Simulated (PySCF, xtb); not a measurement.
C4H4Cl2, SMILES C=C(Cl)/C=C\Cl.

The structure is a stationary point at ωB97X-D3(BJ)/def2-SVP. The structure was generated by enumeration; whether it is a known compound was not checked. One conformer was computed; it need not be the lowest.

Calculation: PySCF with C-PCM-ωB97X/def2-SVP.

The values are the electrostatic part of the solvation free energy, E(continuum) − E(gas) at the gas-phase geometry, in a cavity of scaled van der Waals radii (PySCF's table); cavitation and dispersion terms are not included. In vacuum the orbital gap is 9.79 eV. The dipole moment in vacuum is 2.41 D.

Task: Estimate the values in water (ε = 78.36), dichloromethane (ε = 8.93), benzene (ε = 2.27). (An estimate is asked for; the answer gives what the named calculation found.)

Result: 
```
solvent              ε  ΔG(elec) (kcal/mol)  dipole (D)  gap (eV)
---------------  -----  -------------------  ----------  --------
water            78.36                 -3.5        3.41      9.86
dichloromethane   8.93                 -3.1        3.28      9.85
benzene           2.27                 -1.8        2.90      9.83
```

For comparison, GFN2-xTB/ALPB(water) (xtb, at the GFN2-xTB geometry, all terms of that model) gives -3.4 kcal/mol.
